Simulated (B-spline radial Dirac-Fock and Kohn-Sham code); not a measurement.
Magnetic form factor of the 5d shell of Ra¹⁸⁺

System: the Ra¹⁸⁺ ion, [Xe] 4f14 5d2.

Input file task.json (cfg lists n, l and occupation; rrms is the nuclear radius in fm):

```json
{"items": [{
  "Z": 88,
  "q": 18,
  "cfg": [[1, 0, 2], [2, 0, 2], [2, 1, 6], [3, 0, 2], [3, 1, 6], [3, 2, 10], [4, 0, 2], [4, 1, 6], [4, 2, 10], [4, 3, 14], [5, 0, 2], [5, 1, 6], [5, 2, 2]],
  "A": 226,
  "rrms": 5.7211,
  "do": ["scatter"],
  "s": [0.0, 0.05, 0.1, 0.15, 0.2, 0.25, 0.3, 0.35, 0.4, 0.45, 0.5, 0.6, 0.7, 0.8, 0.9, 1.0, 1.1, 1.2, 1.4, 1.6, 1.8, 2.0, 2.5, 3.0, 3.5, 4.0, 5.0, 6.0],
  "pz": [0, 0.1, 0.15, 0.21, 0.32, 0.46, 0.68, 0.99, 1.5, 2.1, 3.1, 4.6, 6.7, 9.9, 14.0, 21.0, 31.0, 46.0, 67.0, 98.0, 140.0],
  "hv_scatter": [1000, 5000, 20000, 30000, 50000, 200000, 500000, 1000000]
}]}
```

Run with: `python xray_run.py task.json out`

Model: configuration-average Dirac-Fock orbitals. Program: a radial atomic solver. ⟨j_K⟩ is the integral of the 5d radial density with the spherical Bessel function j_K(4πsr), s = sin θ/λ.

| s (Å⁻¹) | ⟨j0⟩ | ⟨j2⟩ | ⟨j4⟩ |
| --- | --- | --- | --- |
| 0 | 1.0000 | 0.0000 | 0.0000 |
| 0.05 | 0.9846 | 0.0061 | 0.0000 |
| 0.1 | 0.9398 | 0.0238 | 0.0002 |
| 0.15 | 0.8688 | 0.0512 | 0.0010 |
| 0.2 | 0.7769 | 0.0853 | 0.0029 |
| 0.25 | 0.6706 | 0.1225 | 0.0066 |
| 0.3 | 0.5569 | 0.1593 | 0.0126 |
| 0.35 | 0.4428 | 0.1922 | 0.0212 |
| 0.4 | 0.3342 | 0.2183 | 0.0323 |
| 0.45 | 0.2362 | 0.2359 | 0.0456 |
| 0.5 | 0.1522 | 0.2439 | 0.0605 |
| 0.6 | 0.0323 | 0.2320 | 0.0914 |
| 0.7 | -0.0260 | 0.1913 | 0.1173 |
| 0.8 | -0.0374 | 0.1366 | 0.1322 |
| 0.9 | -0.0216 | 0.0821 | 0.1335 |
| 1 | 0.0039 | 0.0379 | 0.1224 |
| 1.1 | 0.0274 | 0.0080 | 0.1025 |
| 1.2 | 0.0432 | -0.0075 | 0.0784 |
| 1.4 | 0.0488 | -0.0083 | 0.0332 |
| 1.6 | 0.0335 | 0.0074 | 0.0054 |

Radial moments of the shell: ⟨r²⟩ = 0.8388, ⟨r⁴⟩ = 0.9879, ⟨r⁶⟩ = 1.512 in powers of bohr.

Values without a named source are computed, but for edge energies of neutral atoms, which are taken from tables.
